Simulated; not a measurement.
Reaction (substitution at a C–C bond): `CCO[SiH2]P` + `COB(O)S` → `COB(S)OC` + `CO[SiH2]P`

Calculated with an electronic-structure code (gas phase, PBE0-D4/def2-TZVP geometries, no zero-point term in ΔE). CCSD(T)/CBS is the MP2 limit (def2-TZVPP, def2-QZVPP) plus CCSD(T) − MP2 in def2-TZVPP, frozen cores. This one scheme is used for every species. DFT in def2-TZVPP. Each species was taken in one conformer, which may not be the lowest.

| level | ΔE (kcal/mol) |
| --- | --- |
| r2SCAN | 15.6 |
| CCSD/def2-TZVPP | 15.6 |

(1) What does CCSD(T)/CBS give? (An estimate is asked.)

Largest T1 diagnostic among the species: 0.012.

Answers

(1) Computed: +16.0 kcal/mol. The listed levels differ from it by -0.4, -0.4 kcal/mol.

In def2-TZVPP, CCSD(T) changes the Hartree–Fock value by +1.4 kcal/mol (the triples alone add −0.0 kcal/mol) and MP2 changes it by +2.4 kcal/mol.

CCSD(T)/CBS has its own doubt, a few kJ/mol and more with outer-core shells, so smaller differences from it don't rank the levels.

Wall-clock times of runs on species here: PBE0-D4/def2-TZVP relaxation (4 runs), 23 to 59 s each. They ran on 2 to 4 threads of various AMD EPYC and Intel Xeon processors, plus one NVIDIA H100 GPU for 2 of the runs. Shared hosts and GPUs; development build.
